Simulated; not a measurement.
Reaction (substitution at a C–O bond): `COB(S)Cl` + `C[NH][SnH2][OH]` → `C[N](C)[SnH2][OH]` + `OB(S)Cl`

Computed with an electronic-structure code on PBE0-D4/def2-TZVP structures; ΔE is electronic, products minus reactants. CCSD(T)/CBS adds triple-zeta CCSD(T) − MP2 to the extrapolated MP2 energy (def2 sets, frozen cores). This one scheme is used for every species. Functionals use def2-TZVPP. B3LYP here is the variant with VWN-RPA as its local correlation; programs differ in this. Elements past krypton have def2 core potentials. For Sn outer-core shells are correlated without core-valence functions, which leaves a few kJ/mol of doubt a bond. Each species was taken in one conformer, which may not be the lowest.

`COB(S)Cl`:

Z-matrix (Å, degrees):
```
C
O 1 1.418
H 1 1.092 2 110.8
H 1 1.092 2 110.8 3 121.1
H 1 1.089 2 107.1 3 -119.4
B 2 1.341 1 123.4 3 -60.2
Cl 6 1.771 2 122.0 1 0.0
S 6 1.805 2 121.0 1 -180.0
H 8 1.344 6 94.9 2 0.0
```

`C[NH][SnH2][OH]`:

Cartesian coordinates in Å:
```
C 0.114 1.508 0.734
N -0.127 0.832 -0.527
Sn -0.613 -1.120 -0.577
O 0.742 -2.243 0.323
H 1.079 1.272 1.203
H 0.061 2.594 0.602
H -0.667 1.240 1.451
H 0.526 1.120 -1.241
H -0.713 -1.563 -2.222
H -1.982 -1.357 0.397
H 1.579 -2.282 -0.144
```

`C[N](C)[SnH2][OH]`:

Cartesian coordinates in Å:
```
C 0.355 -1.551 -0.659
N -0.007 -0.200 -0.312
C 0.565 0.784 -1.197
Sn -0.338 0.304 1.612
O -1.649 1.764 1.505
H 1.443 -1.730 -0.647
H 0.001 -1.792 -1.671
H -0.109 -2.266 0.026
H 1.668 0.773 -1.207
H 0.231 0.608 -2.228
H 0.239 1.790 -0.919
H -0.984 -1.089 2.359
H 0.960 1.056 2.426
H -2.375 1.549 0.913
```

`OB(S)Cl`:

Cartesian coordinates in Å:
```
O 0.151 0.601 0.965
B 0.210 -0.246 -0.083
S -1.009 -0.191 -1.406
Cl 1.498 -1.454 -0.204
H 0.861 0.467 1.600
H -1.711 0.823 -0.872
```

```csv
level,ΔE (kJ/mol),difference from CCSD(T)/CBS
r2SCAN-D4,-21.1,1.8
PBE0-D4,-22.7,0.2
B3LYP-D4,-17.7,5.2
ωB97X-V,-18.6,4.3
B2PLYP,-17.5,5.4
PBE,-19.9,3.0
r2SCAN,-20.5,2.4
PBE0,-20.8,2.1
B3LYP,-14.1,8.8
HF/def2-TZVPP,-10.1,12.8
MP2/def2-TZVPP,-25.6,-2.7
SCS-MP2/def2-TZVPP,-20.8,2.1
HF/def2-QZVPP,-9.9,13.0
MP2/def2-QZVPP,-26.2,-3.3
SCS-MP2/def2-QZVPP,-21.4,1.5
HF/CBS(def2),-9.8,13.1
CCSD(T)/CBS,-22.9,0
```

Largest T1 diagnostic among the species: 0.013.

In def2-TZVPP, CCSD(T) changes the Hartree–Fock value by −11.6 kJ/mol (the triples alone add −1.1 kJ/mol) and MP2 changes it by −15.5 kJ/mol. The D4 term adds −3.6 kJ/mol with B3LYP and −1.8 kJ/mol with PBE0; it sums over pairs of atoms, weighted by their polarisabilities, and B3LYP, whose exchange is more repulsive, gets the larger term.

CCSD(T)/CBS has its own doubt, a few kJ/mol and more with outer-core shells, so smaller differences from it don't rank the levels.

Wall times of runs on species here (6 to 14 atoms): PBE0-D4/def2-TZVPP single point (4 runs), 1.8 to 3.4 s each on 2 to 4 threads, plus one NVIDIA H100 GPU for one of the runs; r2SCAN-D4/def2-TZVPP single point (4 runs), 2.4 to 5 s each on 2 to 4 threads, plus one NVIDIA H100 GPU for one of the runs; wB97X-V/def2-TZVPP single point (4 runs), 2.2 to 8 s each on 2 to 4 threads, plus one NVIDIA H100 GPU for one of the runs; CCSD(T)/def2-TZVPP single point (4 runs), 3.9 s to 3 min each on 2 to 4 threads, plus one NVIDIA H100 GPU for 2 of the runs; PBE0-D4/def2-TZVP relaxation (4 runs), 16 to 79 s each on 2 to 4 threads, plus one NVIDIA H100 GPU for 2 of the runs; PBE0-D4/def2-TZVP vibrational analysis, 72 s on 2 threads. They ran on AMD EPYC 7R13 or Arm Neoverse V1 (where recorded). Some hosts and some GPUs were shared, and the program was a development build.
